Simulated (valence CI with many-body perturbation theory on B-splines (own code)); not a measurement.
The numbers below are computed, except where a source is named.
Pa58+: what the settings do

Level of theory: configuration interaction combined with many-body perturbation theory (CI+MBPT): five valence electrons over a frozen Dirac-Fock core [Ar] 3d10, a basis of 6 s, 6 p, 5 d, 3 f, 1 g functions for each j, with the one-electron correlation potential Σ1, the two-electron term Σ2, the three-electron term Σ3, Breit, model QED; selected CI, second order for the rest, scaled by the run's own slope (own B-spline code, finite nucleus).

The last digits are not significant, and no measured levels were compared; by estimate large intervals hold to a few tenths of a per cent, small ones and those within an open d or f shell to about a per cent. Among the levels kept, up to 390 cm⁻¹ of a level comes from second order outside the variational space, and about a tenth of that is noise between levels of different J, which matters for small intervals.

The reference run has the lowest level (4s^2 4p1/2^2 4p3/2) J=3/2 and an ionisation energy of 3711.40 eV. Its largest variational space holds 10000 state functions.

Levels are named by their leading jj configuration (3d3/2^4 stands for four electrons in 3d with j = 3/2), which in mixed levels can hold well under half, so a name can repeat and another be missing. Letters in brackets count levels of one name in rising energy.

Changed runs:
A. averaging of valence orbitals over low configurations on → off; shift of the energy in Σ1 (hartree) 0 → -66.15
B. hole-hole ladder in Σ2 on → off
C. highest l with Σ1, explicit Σ2 and valence Breit (higher l get mean screening factors) 3 → 2; Breit term on → off; QED terms on → off
D. start configuration 4s2 4p3 → 4s2 5p3 (bad on purpose)

Excitation energies of the reference run in cm⁻¹, and shifts in cm⁻¹:

```
                             Level  Reference      A      B       C
        (4s^2 4p1/2^2 4d3/2) J=3/2    1744890   +480    -27   +9498
        (4s^2 4p1/2 4p3/2^2) J=3/2    2282030   -640   -118  +23863
        (4s^2 4p1/2^2 4d5/2) J=5/2    2307270   +123    -33  +17607
        (4s^2 4p1/2 4p3/2^2) J=5/2    2339790   -640    -73  +24876
        (4s^2 4p1/2 4p3/2^2) J=1/2    2414990   -650   +3.1  +23540
        (4s 4p1/2^2 4p3/2^2) J=5/2    3459980   -272    -95  +28575
        (4s 4p1/2^2 4p3/2^2) J=1/2    3626490   -286    +25  +27574
        (4s 4p1/2^2 4p3/2^2) J=3/2    3642270   -275    -18  +28305
(4s^2 4p1/2 4p3/2 4d3/2) J=5/2 [a]    4015130   -160   -149  +34611
(4s^2 4p1/2 4p3/2 4d3/2) J=3/2 [a]    4024120   -164   -150  +33989
(4s^2 4p1/2 4p3/2 4d3/2) J=1/2 [a]    4024600   -165   -148  +33222
    (4s^2 4p1/2 4p3/2 4d3/2) J=7/2    4076070   -161   -105  +35749
            Ionisation energy (eV)    3711.40  -0.54  -0.04   +3.76
```

Run D: It gave no result: the start configuration must fill the lowest shells above the core. The program said: "5p is not the lowest shell of its kind above the core".

Time and hardware: 4 of the runs behind this took 31 to 37 s of wall time each, on one thread of Intel Xeon Platinum 8375C (Ice Lake). The hosts were shared with other jobs, which can slow a run.
